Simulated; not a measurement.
Values are calculated unless marked as measured or tabulated.
Species: Ac26+. Configuration: [Kr] 4d10 4f14 5s2 5p1. Level of theory: scalar-relativistic Kohn-Sham, BLYP, spin-polarised, spherical densities, finite nucleus; open shells are filled with parallel spins first (spin-orbit coupling, left out, can overturn this in heavy ions); Fermi nuclear charge, rms radius 5.6697 fm (a radial shooting solver on a logarithmic mesh with Libxc functionals).

Normalised radial functions P(r) = r R(r), r in bohr:

```
   r/bohr * 4f down (the largest magnitude, 1.73, reaches the edge; | marks zero)
 0.001845 *
 0.002731 *
 0.004042 *
 0.005981 *
 0.008923 *
  0.01321 *
  0.01954 *
  0.02892 *
  0.04315 | *
  0.06386 |    *
   0.0945 |            *
   0.1399 |                           *
   0.2086 |                                              *
   0.3088 |                                                      *
    0.457 |                                         *
   0.6763 |                 *
    1.009 |  *
    1.493 *
     2.21 *
```

4f down: eigenvalue -940.75 eV, 0 radial nodes, <r> = 0.365 bohr, 90 % of the charge inside 0.562 bohr.

Timing: the calculation behind this took 0.24 s (wall time) on one thread (processor not recorded).
